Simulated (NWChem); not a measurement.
```csv
,SMILES,formula,geometry optimised at
A,[NH2][Be][F],BeNH2F,PBE0/def2-SVP
B,[I][In]([I])[I],InI3,PBE0/def2-SVP
C,F[Se]N,NH2SeF,PBE0/def2-SVP
D,[In]([I])([Cl])[I],InI2Cl,PBE0/def2-SVP
```

Question: Rank by vertical ionisation energy (ΔSCF), lowest first, as NWChem gives it at CAM-B3LYP/def2-SVP; def2 core potentials past Kr. Flexible species stand in one conformer each, which need not be the lowest.

Answer: C (9.24 eV), B (9.81 eV), D (10.04 eV), A (10.25 eV)
